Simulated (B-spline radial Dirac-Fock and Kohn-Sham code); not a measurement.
**Scattering functions of Lr⁵⁵⁺**

System: Lr⁵⁵⁺, [Kr] 4d10 4f2.

Input file task.json (cfg lists n, l and occupation; rrms is the nuclear radius in fm):

```json
{"items": [{
  "Z": 103,
  "q": 55,
  "cfg": [[1, 0, 2], [2, 0, 2], [2, 1, 6], [3, 0, 2], [3, 1, 6], [3, 2, 10], [4, 0, 2], [4, 1, 6], [4, 2, 10], [4, 3, 2]],
  "A": 266,
  "rrms": 5.9465,
  "do": ["scatter"],
  "s": [0.0, 0.04, 0.05, 0.06, 0.08, 0.09, 0.12, 0.15, 0.19, 0.23, 0.29, 0.37, 0.46, 0.57, 0.72, 0.9, 1.13, 1.41, 1.77, 2.22, 2.78, 3.48, 4.36],
  "pz": [0, 0.1, 0.15, 0.21, 0.31, 0.45, 0.65, 0.95, 1.4, 2.0, 2.9, 4.2, 6.2, 9.0, 13.0, 19.0, 28.0, 40.0, 58.0, 85.0, 120.0],
  "hv_scatter": [2000, 8047.8, 20000, 30000, 50000, 100000, 500000, 1000000]
}]}
```

Launch: `python xray_run.py task.json out`

Model: relativistic Hartree-Fock (Dirac-Fock) wave functions, averaged over the configuration. Program: a B-spline atomic structure program. f₀ is the Fourier transform of the spherical electron density, S the Waller-Hartree incoherent function, and s = sin θ/λ.

```tsv
s (Å⁻¹)	f₀	S
0	48.000	0.000
0.04	47.977	0.019
0.05	47.964	0.029
0.06	47.948	0.042
0.08	47.907	0.074
0.09	47.882	0.093
0.12	47.791	0.166
0.15	47.674	0.258
0.19	47.479	0.412
0.23	47.239	0.600
0.29	46.799	0.944
0.37	46.068	1.508
0.46	45.065	2.271
0.57	43.607	3.356
0.72	41.285	5.029
0.9	38.150	7.196
1.13	33.917	10.000
1.41	28.942	13.237
1.77	23.548	16.994
2.22	18.827	21.131
2.78	15.379	25.471
3.48	12.695	29.587
4.36	9.860	33.212
```

f₀ starts at the number of electrons, 48, and has fallen to half at s ≈ 1.74 Å⁻¹. The sum of ⟨r²⟩ over the electrons is 1.975 bohr².

Values without a named source are computed, but for edge energies of neutral atoms, which are taken from tables.
